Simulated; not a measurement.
C₆H₁₈Al₂, singlet, geometry from GFN2-xTB (such geometries of metal compounds can be far from the true shape). Base run: the program with R2SCAN/6-31G.

The program was given this input:
Input:
```yaml
crystal:
  periodic: [false, false, false]
  atoms:
    - {symbol: Al, position_ang: [1.30599286, -0.08017043, 0.01531952]}
    - {symbol: Al, position_ang: [-1.30736657, 0.08023569, 0.00588035]}
    - {symbol: C, position_ang: [0.00057268, 1.71120232, -0.42557750]}
    - {symbol: H, position_ang: [0.86744926, 2.19976684, 0.04693203]}
    - {symbol: H, position_ang: [-0.82879450, 2.41348977, -0.24263671]}
    - {symbol: H, position_ang: [0.18047921, 1.76550910, -1.50893771]}
    - {symbol: C, position_ang: [1.89649840, 0.01391851, 1.91168288]}
    - {symbol: H, position_ang: [1.99810478, -0.96473637, 2.39113939]}
    - {symbol: H, position_ang: [1.23044911, 0.59948281, 2.55325096]}
    - {symbol: H, position_ang: [2.88311713, 0.48529869, 1.98551552]}
    - {symbol: C, position_ang: [2.64066906, -0.01671190, -1.46120642]}
    - {symbol: H, position_ang: [3.37124156, -0.82816706, -1.36730248]}
    - {symbol: H, position_ang: [3.23062863, 0.90714505, -1.45569230]}
    - {symbol: H, position_ang: [2.22105639, -0.10462188, -2.46943529]}
    - {symbol: C, position_ang: [0.00123207, -1.70726679, -0.44013061]}
    - {symbol: H, position_ang: [-0.86805000, -2.19964010, 0.02397886]}
    - {symbol: H, position_ang: [0.82957574, -2.41122777, -0.25911420]}
    - {symbol: H, position_ang: [-0.17327223, -1.75234429, -1.52479733]}
    - {symbol: C, position_ang: [-1.90585777, -0.03170777, 1.89851792]}
    - {symbol: H, position_ang: [-2.87645765, -0.53576786, 1.96889671]}
    - {symbol: H, position_ang: [-2.04230282, 0.94360784, 2.37617745]}
    - {symbol: H, position_ang: [-1.22317578, -0.59380582, 2.54360432]}
    - {symbol: C, position_ang: [-2.63190575, 0.03050754, -1.48011790]}
    - {symbol: H, position_ang: [-3.22091924, -0.89390715, -1.48852803]}
    - {symbol: H, position_ang: [-2.20460380, 0.12908879, -2.48414934]}
    - {symbol: H, position_ang: [-3.36391944, 0.84032987, -1.38351006]}
basis:
  gaussian:
    orbitals: 6-31G
hamiltonian:
  xc: r2scan
```

The base run was repeated with changes; each row names its change, and settings that it needs were set with it.

```tsv
change	ΔE vs base (µEh)
base	0.0
lower_state_search = full	0.0
fitting.mean_field = def2-universal-JKFIT	-130
point_charge = charge:1.0 position_ang:-2.4525, -5.3582, 3.2394	-1350
nuclear_model = gaussian	262
final_grid = 14, 28, 59	1.6
accuracy = high	18.3
point_charge = charge:0.5 position_ang:-3.9897, 3.7083, -3.962	-468
lower_state_search = off	0.0
final_grid = 10, 20, 41	-30.3
fitting.mean_field = cc-pVTZ-JKFIT	-64.5
```
